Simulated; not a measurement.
Someone meant to run the program with PBE0/3-21G on H6Ge2, charge +1, doublet, at a GFN2-xTB geometry (a state made from the parent by changing its charge; the spin is typed, not shown lowest).

Here is a job for the program.
Input:
```yaml
crystal:
  periodic: [false, false, false]
  atoms:
    - {symbol: Ge, position_ang: [-1.29469349, 0.13696748, -0.01998394]}
    - {symbol: Ge, position_ang: [1.29469349, -0.13696748, 0.01998394]}
    - {symbol: H, position_ang: [-1.73689031, -0.85395003, -1.06936281]}
    - {symbol: H, position_ang: [-1.48917906, 1.58565981, -0.39696865]}
    - {symbol: H, position_ang: [-1.70671536, -0.20986339, 1.39019260]}
    - {symbol: H, position_ang: [1.48981544, -1.57304716, 0.44218548]}
    - {symbol: H, position_ang: [1.74085897, 0.88657228, 1.03583544]}
    - {symbol: H, position_ang: [1.70211032, 0.16462850, -1.40188207]}
basis:
  gaussian:
    orbitals: 3-21G.json
hamiltonian:
  xc: pbe0
total_charge: 1
magnetization: {spin_polarized: true, initial_magnetization: 1}
accuracy: tight
```
The basis file holds 3-21G in the JSON format of the Basis Set Exchange.

What the program printed (banner, timings and long lists left out):

```
Error: YAML parse error: error: line 19 column 1: unknown variant `tight`, expected one of low, medium, high
  --> <input>:19:1
   |
17 | total_charge: 1
18 | magnetization: {spin_polarized: true, initial_magnetization: 1}
19 | accuracy: tight
   | ^ unknown variant `tight`, expected one of low, medium, high
```

What went wrong, and how is it mended?

accuracy has a value that isn't offered. The program stops before any SCF cycle: `Error: YAML parse error: error: line 19 column 1: unknown variant 'tight', expected one of low, medium, high`. Mend: low, medium or high.
```diff
 magnetization: {spin_polarized: true, initial_magnetization: 1}
-accuracy: tight
```
The mended run converges to -4136.60942 Eh.
